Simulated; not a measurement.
All-electron atom: Ac in [Rn] 6d1 7s1 7p1 (not the ground configuration).

All-electron calculation, Dirac Kohn-Sham, PBEsol, spin-unpolarised, spherical densities, finite nucleus; open shells fill j = l - 1/2 first; Fermi nuclear charge, rms radius 5.6697 fm. Program: a radial shooting solver on a logarithmic mesh with Libxc functionals.

Energy parts (hartree):
part                       energy
total                 -25766.9085
kinetic                30990.5111
electron-nucleus      -65997.1600
Hartree                 9683.5312
exchange-correlation    -443.7907

Orbitals (lengths in bohr, moments of r in powers of bohr; r(max) is where P^2 peaks; r(90%) holds 90 % of the orbital's charge):
| orbital | occ. | eigenvalue (hartree) | r(max) | <1/r> | <r> | r(90%) |
|---|---|---|---|---|---|---|
| 1s1/2 | 2 | -3922.002 | 0.008620 | 115.6 | 0.01434 | 0.0265 |
| 2s1/2 | 2 | -723.3725 | 0.05106 | 29.02 | 0.05947 | 0.0939 |
| 2p1/2 | 2 | -697.3975 | 0.03672 | 29.00 | 0.04833 | 0.0815 |
| 2p3/2 | 4 | -578.0441 | 0.04527 | 21.93 | 0.05815 | 0.0945 |
| 3s1/2 | 2 | -180.3674 | 0.1439 | 10.59 | 0.1547 | 0.228 |
| 3p1/2 | 2 | -168.4331 | 0.1334 | 10.51 | 0.1455 | 0.220 |
| 3p3/2 | 4 | -141.1839 | 0.1505 | 8.647 | 0.1633 | 0.244 |
| 3d3/2 | 4 | -121.8150 | 0.1160 | 8.551 | 0.1411 | 0.219 |
| 3d5/2 | 6 | -116.1903 | 0.1206 | 8.162 | 0.1463 | 0.226 |
| 4s1/2 | 2 | -44.80910 | 0.3211 | 4.534 | 0.3377 | 0.484 |
| 4p1/2 | 2 | -39.46551 | 0.3172 | 4.427 | 0.3366 | 0.488 |
| 4p3/2 | 4 | -32.48185 | 0.3508 | 3.784 | 0.3725 | 0.539 |
| 4d3/2 | 4 | -23.83938 | 0.3393 | 3.600 | 0.3711 | 0.551 |
| 4d5/2 | 6 | -22.54425 | 0.3492 | 3.463 | 0.3820 | 0.566 |
| 4f5/2 | 6 | -11.21528 | 0.2998 | 3.180 | 0.3761 | 0.587 |
| 4f7/2 | 8 | -10.88907 | 0.3042 | 3.129 | 0.3817 | 0.595 |
| 5s1/2 | 2 | -9.62995 | 0.6752 | 1.982 | 0.7150 | 1.01 |
| 5p1/2 | 2 | -7.61340 | 0.6976 | 1.869 | 0.7478 | 1.07 |
| 5p3/2 | 4 | -6.04318 | 0.7700 | 1.634 | 0.8281 | 1.18 |
| 5d3/2 | 4 | -3.09415 | 0.8441 | 1.403 | 0.9451 | 1.38 |
| 5d5/2 | 6 | -2.86693 | 0.8688 | 1.353 | 0.9748 | 1.43 |
| 6s1/2 | 2 | -1.51391 | 1.465 | 0.8252 | 1.603 | 2.28 |
| 6p1/2 | 2 | -0.95426 | 1.612 | 0.7247 | 1.806 | 2.60 |
| 6p3/2 | 4 | -0.70624 | 1.808 | 0.6297 | 2.044 | 2.96 |
| 7s1/2 | 1 | -0.16417 | 3.727 | 0.2931 | 4.286 | 6.23 |
| 6d3/2 | 1 | -0.11513 | 2.556 | 0.3857 | 3.353 | 5.25 |
| 6d5/2 | 0 | -0.10032 | 2.678 | 0.3646 | 3.544 | 5.56 |
| 7p1/2 | 1 | -0.07345 | 4.704 | 0.2253 | 5.515 | 8.13 |
| 7p3/2 | 0 | -0.05353 | 5.338 | 0.1972 | 6.274 | 9.26 |

The highest occupied level is 7p1/2 at -1.999 eV. The configuration is held as typed, so some empty levels lie below it. Summed over all electrons, <r^2> = 122.1 bohr^2, which gives a Langevin (diamagnetic) susceptibility term of -96.7 x 10^-6 cm^3/mol. The density falls to 0.001 e/bohr^3 at r = 5.66 bohr.

Cost: the calculation behind this took 0.26 s of wall time on one thread (processor not recorded).
